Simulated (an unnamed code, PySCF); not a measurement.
The pair A = H2 (SMILES [H][H]) (first 2 atoms), B = C3H6O (SMILES CC(C)=O); geometry from B3LYP-D3(BJ)/def2-TZVP.
(charge 0, multiplicity 1):
```xyz
12

H     -0.348    -0.232    -0.370
H     -0.255    -0.432     0.342
C      0.478    -0.277     5.142
C      0.288     0.022     3.672
C      0.350     1.478     3.267
O      0.097    -0.857     2.864
H      1.469     0.053     5.464
H     -0.250     0.278     5.739
H      0.370    -1.343     5.323
H      0.252     1.574     2.189
H     -0.452     2.035     3.759
H      1.292     1.924     3.596
```

Cores are frozen in the correlated methods. MP2 and its Hartree–Fock in aug-cc-pVTZ are density fitted. Rows in 6-31G* carry no dispersion term and start afresh at each structure (6-31G* with six Cartesian d functions).

Codes used: unnamed code (Gaussian orbitals); PySCF for 6-31G* rows. Values without a source in brackets are computed.

Total energies (hartree), monomers frozen at their geometry in the pair:

```
structure                 HF/6-31G*  HF/aug-cc-pVTZ  MP2/aug-cc-pVDZ
---------------------  ------------  --------------  ---------------
AB                     -193.0888507    -193.1696954     -193.7726585
A in the pair's basis    -1.1266811      -1.1329835       -1.1563734
B in the pair's basis  -191.9623839    -192.0365452     -192.6153406
A                        -1.1266418      -1.1329690       -1.1561631
B                      -191.9614907    -192.0365087     -192.6149812
```

**Question.** Work out the interaction energy without and with the counterpoise correction, and the superposition error, for each level.

**Answer.** 
E(AB) − E(A) − E(B), times 627.509 kcal/mol, with the monomers in their own basis and then in the pair's basis:
- HF/6-31G*: -0.45 uncorrected, 0.13 corrected; the monomers gain 0.59 kcal/mol from borrowed functions
- HF/aug-cc-pVTZ: -0.14 uncorrected, -0.10 corrected; the monomers gain 0.03 kcal/mol from borrowed functions
- MP2/aug-cc-pVDZ: -0.95 uncorrected, -0.59 corrected; the monomers gain 0.36 kcal/mol from borrowed functions

The unnamed code is a quantum-chemistry and plane-wave program.
